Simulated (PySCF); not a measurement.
C4H6FO2Si (doublet state).
SMILES with atom numbers: `[O:1]=[C:2][CH2:3]/[C:4]([F:5])=[CH:6]\[O:7][SiH3:8]` (hydrogens: H9, H10 on C3; H11 on C6; H12, H13, H14 on Si8)

Geometry (GFN2-xTB, Å), atoms numbered from 1 in this order:
```
atom  x, y, z in Å
O1     2.241    1.265    1.220
C2     2.438    0.979    0.088
C3     1.842   -0.022   -0.853
C4     0.999   -1.024   -0.140
F5     1.644   -2.167    0.203
C6    -0.261   -0.860    0.268
O7    -0.945    0.254   -0.033
Si8   -2.486    0.697    0.290
H9     1.236    0.556   -1.554
H10    2.649   -0.513   -1.399
H11   -0.763   -1.636    0.830
H12   -3.412   -0.216   -0.385
H13   -2.745    0.658    1.728
H14   -2.437    2.029   -0.287
```

The hyperfine couplings belong to this conformer and change with its torsions.

Theory: PySCF, UKS B3LYP, pcH-1 on C F H O Si, non-relativistic, mean-field spin-orbit, GIAO. Isolated species at its GFN2-xTB geometry (one conformer only). Couplings are sensitive to structure, and on GFN2-xTB geometries they can be far from those on DFT ones. Stability of the SCF solution: not tested.

Principal values of hyperfine tensors in MHz (contact, dipolar and spin–orbit terms together), for some of the nuclei:

```json
{"atom": "C2", "isotope": "13C", "A1": "300.15", "A2": "304.73", "A3": "452.60"}
{"atom": "C3", "isotope": "13C", "A1": "139.85", "A2": "140.69", "A3": "177.67"}
{"atom": "O1", "isotope": "17O", "A1": "-145.05", "A2": "7.69", "A3": "14.58"}
{"atom": "C4", "isotope": "13C", "A1": "24.18", "A2": "30.47", "A3": "40.97"}
{"atom": "H9", "isotope": "1H", "A1": "-18.70", "A2": "-15.59", "A3": "3.97"}
{"atom": "F5", "isotope": "19F", "A1": "-13.63", "A2": "3.43", "A3": "24.12"}
{"atom": "H11", "isotope": "1H", "A1": "-5.41", "A2": "-3.06", "A3": "1.16"}
{"atom": "O7", "isotope": "17O", "A1": "-4.26", "A2": "0.12", "A3": "0.72"}
```

Task: Give the isotropic coupling of each nucleus in MHz and in mT (g = 2.0005), and the anisotropic part.

Result: a_iso is a third of the trace, T = A − a_iso, and a(mT) = a(MHz)/(g × 13.996). The tensors hold a spin–orbit part: the run splits a_iso into a_FC + a_SO, and T includes its anisotropic share.

```json
{"atom": "C2", "a_iso (MHz)": "352.49", "a_FC": "352.92", "a_SO": "-0.42", "a_iso (mT)": "12.589", "T1": "-52.35", "T2": "-47.76", "T3": "100.11"}
{"atom": "C3", "a_iso (MHz)": "152.74", "a_FC": "152.78", "a_SO": "-0.04", "a_iso (mT)": "5.455", "T1": "-12.88", "T2": "-12.05", "T3": "24.93"}
{"atom": "O1", "a_iso (MHz)": "-40.93", "a_FC": "-41.28", "a_SO": "0.35", "a_iso (mT)": "-1.462", "T1": "-104.13", "T2": "48.62", "T3": "55.51"}
{"atom": "C4", "a_iso (MHz)": "31.87", "a_FC": "31.87", "a_SO": "0.00", "a_iso (mT)": "1.138", "T1": "-7.69", "T2": "-1.40", "T3": "9.10"}
{"atom": "H9", "a_iso (MHz)": "-10.11", "a_FC": "-10.10", "a_SO": "-0.01", "a_iso (mT)": "-0.361", "T1": "-8.59", "T2": "-5.48", "T3": "14.07"}
{"atom": "F5", "a_iso (MHz)": "4.64", "a_FC": "4.64", "a_SO": "0.00", "a_iso (mT)": "0.166", "T1": "-18.27", "T2": "-1.21", "T3": "19.48"}
{"atom": "H11", "a_iso (MHz)": "-2.44", "a_FC": "-2.44", "a_SO": "0.00", "a_iso (mT)": "-0.087", "T1": "-2.97", "T2": "-0.62", "T3": "3.59"}
{"atom": "O7", "a_iso (MHz)": "-1.14", "a_FC": "-1.14", "a_SO": "0.00", "a_iso (mT)": "-0.041", "T1": "-3.12", "T2": "1.26", "T3": "1.86"}
```

Task: What spin density at the nucleus of O1 lies behind its contact coupling (g_N = -0.75752)?

Result: a_FC = 800.24 MHz bohr³ × g_N × ρ(0)/(2S). With a_FC = -41.28 MHz and 2S = 1, ρ(0) = 0.0681 bohr⁻³. The nuclear moment is negative, so coupling and spin density have opposite signs.

Task: C6 (13C, g_N = 1.40482) isn't in the table. Its spin density at the nucleus is 0.006611 bohr⁻³. What is its contact coupling?

Result: By the same relation, a_FC = 7.43 MHz. Its full tensor has the principal values 2.26, 3.50, 16.52 MHz.

Task: In a single crystal, with the field along each principal axis of the tensor of C2 in turn, what first-order splitting does this nucleus give (isotropic g, quadrupole terms neglected)?

Result: 2 lines (I = 1/2), spaced by |A_i|/(g × 13.996): 10.72, 10.88, 16.16 mT along the axes of A1, A2 and A3.

The PySCF run behind this (14 atoms in its input) took 68 s (wall time) on one thread of Arm Neoverse V2, with a peak memory of 1 GiB. The host was shared, so the time is rough.
